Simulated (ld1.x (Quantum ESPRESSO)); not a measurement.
# protactinium (Pa): excitation energies, all-electron against PAW

ld1.x (Quantum ESPRESSO) 7.5 input, shortened:

```
&input
   title='Pa', zed=91., rel=1, dft='BLYP', iswitch=3,
   config='[Rn] 5f1 6d2 7s2 7p0'
 /
 &inputp
   pseudotype=3, lpaw=.true., tm=.true., lloc=-1, rcloc=2.55,
   nlcc=.true., rcore=1.70,
   which_augfun='BG', rmatch_augfun=1.25
 /
8
6S  1  0   2.00   0.00  2.35  2.65  0.0
7S  2  0   2.00   0.00  2.35  2.65  0.0
6P  2  1   6.00   0.00  3.50  3.95  0.0
7P  3  1   0.00   0.00  3.50  3.95  0.0
6D  3  2   2.00   0.00  3.05  4.00  0.0
6D  3  2   0.00   1.70  3.05  4.00  0.0
5F  4  3   1.00   0.00  1.40  1.80  0.0
5F  4  3   0.00   0.10  1.40  1.80  0.0
 &test
   configts(1)='5f1 6s2 6p6 6d2 7s2 7p0'
 /
```

Energies are relative to the spin-unpolarised reference configuration 5f1 6s2 6p6 6d2 7s2 7p0; without spin polarisation the order of configurations can differ from experiment. Not all tests gave a result: 1 of 7 tests not solved or not reliable. Left out of the table: 5f3 6s2 6p6 6d0 7s2 7p0 (pseudo-atom not self-consistent, printed error -1.6 eV). The frozen-core shift is the all-electron ΔE with the core orbitals held at their reference shape minus the fully relaxed ΔE.

(1) Give the all-electron excitation energy and the error of the potential for: 5f2 6s2 6p6 6d1 7s2 7p0; 5f2 6s2 6p6 6d1 7s1 7p0; 5f2 6s2 6p6 6d1 7s0 7p0; 5f3 6s2 6p6 6d1 7s0 7p0; 5f1 6s2 6p6 6d0 7s0 7p0; 5f2 6s2 6p6 6d2 7s1 7p0.

Levels in the configuration 5f2 6s2 6p6 6d1 7s0 7p0:

| level | all-electron (eV) | pseudo (eV) |
| --- | --- | --- |
| 5f | -14.903 | -14.593 |
| 6s | -58.398 | -57.880 |
| 6p | -35.004 | -35.301 |
| 6d | -13.951 | -13.958 |

## Answers

(1)

```json
{"valence configuration": "5f2 6s2 6p6 6d1 7s2 7p0", "charge": "0", "ΔE all-electron (eV)": "-0.966", "error AE − PS (meV)": "-133", "frozen-core shift (meV)": "+109"}
{"valence configuration": "5f2 6s2 6p6 6d1 7s1 7p0", "charge": "+1", "ΔE all-electron (eV)": "5.533", "error AE − PS (meV)": "+545", "frozen-core shift (meV)": "+113"}
{"valence configuration": "5f2 6s2 6p6 6d1 7s0 7p0", "charge": "+2", "ΔE all-electron (eV)": "17.411", "error AE − PS (meV)": "+659", "frozen-core shift (meV)": "+118"}
{"valence configuration": "5f3 6s2 6p6 6d1 7s0 7p0", "charge": "+1", "ΔE all-electron (eV)": "7.812", "error AE − PS (meV)": "+290", "frozen-core shift (meV)": "+253"}
{"valence configuration": "5f1 6s2 6p6 6d0 7s0 7p0", "charge": "+4", "ΔE all-electron (eV)": "66.088", "error AE − PS (meV)": "+583", "frozen-core shift (meV)": "+19"}
{"valence configuration": "5f2 6s2 6p6 6d2 7s1 7p0", "charge": "0", "ΔE all-electron (eV)": "0.928", "error AE − PS (meV)": "+586", "frozen-core shift (meV)": "+105"}
```

These tests converged, but a pseudo level misses the all-electron one widely, so the file describes the atom poorly there or has found another state: 5f2 6s2 6p6 6d1 7s0 7p0: empty 7p by 5.4 eV.

The calculation behind this took 7.9 s of wall time on one thread (processor not recorded).
